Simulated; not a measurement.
All-electron atom: Au VI in [Xe] 4f14 5d4 6d2 (not the ground configuration). Method: scalar-relativistic Kohn-Sham, exchange-only PBE, spin-polarised, spherical densities, finite nucleus; open shells are filled with parallel spins first (spin-orbit coupling, left out, can overturn this in heavy ions); Fermi nuclear charge, rms radius 5.4371 fm; computed with a radial shooting solver on a logarithmic mesh with Libxc functionals.

Radial electron density D(r) = 4 pi r^2 rho(r):

| r (bohr) | D(r) (e/bohr) | spin D(r) |
|---|---|---|
| 0.001167 | 13.01 | -0.000208 |
| 0.001582 | 20.03 | -0.000317 |
| 0.002143 | 30.09 | -0.000471 |
| 0.002905 | 43.79 | -0.000674 |
| 0.003937 | 61.02 | -0.000920 |
| 0.005336 | 80.27 | -0.00118 |
| 0.007231 | 97.88 | -0.00141 |
| 0.0098 | 108.4 | -0.00159 |
| 0.01328 | 107.9 | -0.00173 |
| 0.018 | 99.88 | -0.00158 |
| 0.0244 | 98.49 | 0.00134 |
| 0.03306 | 117.1 | 0.0180 |
| 0.04481 | 143.5 | 0.0785 |
| 0.06073 | 143.1 | 0.226 |
| 0.08165 | 119.2 | 0.434 |
| 0.1107 | 122.0 | 0.507 |
| 0.15 | 137.3 | 0.199 |
| 0.2032 | 100.6 | -0.0268 |
| 0.2755 | 75.39 | 0.617 |
| 0.3733 | 89.43 | 0.993 |
| 0.5059 | 64.32 | 0.0574 |
| 0.6857 | 31.00 | 0.756 |
| 0.9293 | 20.04 | 3.69 |
| 1.259 | 10.66 | 4.08 |
| 1.707 | 3.054 | 1.90 |
| 2.313 | 1.174 | 1.11 |
| 3.135 | 0.9257 | 0.925 |
| 4.249 | 0.2658 | 0.266 |
| 5.758 | 0.01829 | 0.0183 |
| 7.804 | 0.0001891 | 0.000189 |

D(r) has 4 maxima, at r = 0.0112, 0.0522, 0.145, 0.376 bohr, and minima at 0.0218, 0.0928, 0.267 bohr, inside which lie 1.89, 10.98, 30.06 electrons.

Cost: the calculation behind this took 0.31 s of wall time on one thread (processor not recorded).
